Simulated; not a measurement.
Species: Fr+. Configuration: [Xe] 4f14 5d9 6s2 6p6 5f1 (not the ground configuration). All-electron calculation, Dirac Kohn-Sham, PBE, spin-unpolarised, spherical densities, point nucleus; open shells fill j = l - 1/2 first. Program: a radial shooting solver on a logarithmic mesh with Libxc functionals.

Normalised radial functions P(r) = r R(r) (large component), r in bohr:

r            5d3/2    5f5/2
0.0006835   0.0000   0.0000
0.0009488   0.0000   0.0000
0.001328    0.0001   0.0000
0.001843    0.0002   0.0000
0.002579    0.0004   0.0000
0.00358     0.0008   0.0000
0.00501     0.0018   0.0000
0.006955    0.0040   0.0000
0.009733    0.0090   0.0000
0.01351     0.0196   0.0001
0.01891     0.0422   0.0004
0.02625     0.0854   0.0012
0.03673     0.1631   0.0034
0.05098     0.2749   0.0094
0.07134     0.3945   0.0239
0.09904     0.4217   0.0530
0.1386      0.2195   0.1022
0.1924     -0.2177   0.1578
0.2692     -0.5992   0.1832
0.3737     -0.4391   0.1277
0.5229      0.3130  -0.0261
0.726       1.0178  -0.2215
1.016       1.1007  -0.3803
1.41        0.6725  -0.4452
1.973       0.2396  -0.4374
2.739       0.0486  -0.3929
3.833       0.0044  -0.3435
5.321       0.0002  -0.3017
7.446       0.0000  -0.2489
10.34       0.0000  -0.1604
14.46       0.0000  -0.0645
20.08       0.0000  -0.0131

5d3/2: eigenvalue -73.773 eV, 2 radial nodes at r = 0.166, 0.463 bohr, <r> = 1.00 bohr, 90 % of the charge inside 1.47 bohr. 5f5/2: eigenvalue -2.305 eV, 1 radial node at r = 0.499 bohr, <r> = 4.62 bohr, 90 % of the charge inside 9.07 bohr.

Timing: the calculation behind this needed 0.27 s of wall time on one thread of Arm Neoverse V2. The host was shared with other jobs, which can slow a run.
